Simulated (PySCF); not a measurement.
**Inner-shell spinors of the heavy atoms in SMILES [H][Zr]([H])([H])[H], H$_{4}$Zr**

Bonds (- single, = double, # triple, : aromatic): none between heavy atoms. Zr1 carries H2, H3, H4, H5.

Method: core levels at PBE0/pcJ-1 (dyall-v2z on Zr), gas phase, finite nuclei, structure from PBE0-D3(BJ)/def2-SVP; PySCF 2.14 with density-fitted X2C routines.

Spinor energies are not binding energies: they lack relaxation and carry the functional's self-interaction error, while the splittings of deep shells compare well with spectra.

**Question.** List the spinor energies −ε of Zr1 between 25 eV and 9 keV with their spin–orbit splittings (2c X2C, spin–orbit coupling included (SNSO)).

**Answer.** 
| shell | −ε (eV) | splitting (eV) |
| --- | --- | --- |
| 2s | 2495.5 |  |
| 2p1/2 | 2282.1 | 85.66 |
| 2p3/2 | 2196.5 |  |
| 3s | 417.4 |  |
| 3p1/2 | 337.7 | 13.85 |
| 3p3/2 | 323.8 |  |
| 3d3/2 | 183.37 | 2.48 |
| 3d5/2 | 180.89 |  |
| 4s | 58.50 |  |
| 4p1/2 | 36.38 | 1.81 |
| 4p3/2 | 34.56 |  |

**Question.** What binding energies does ΔSCF with one localised hole give?

**Answer.** 
| atom | line | binding energy (eV) | −ε less binding energy (eV) | partner line (eV) |
| --- | --- | --- | --- | --- |
| Zr1 | 3d5/2 | 187.87 | -6.98 | 3d3/2 190.35 |

−ε falls short of the binding energy where the functional's self-interaction lifts the orbital by more than relaxation lowers the ion. The partner line adds the orbital splitting. Absolute values are off by a few eV, shifts between compounds are better.

Run time: the PySCF run behind this (5 atoms in its input) took 19 s on one thread of Arm Neoverse V2, with a peak memory of 0.72 GiB. The host was shared, so the time is rough.
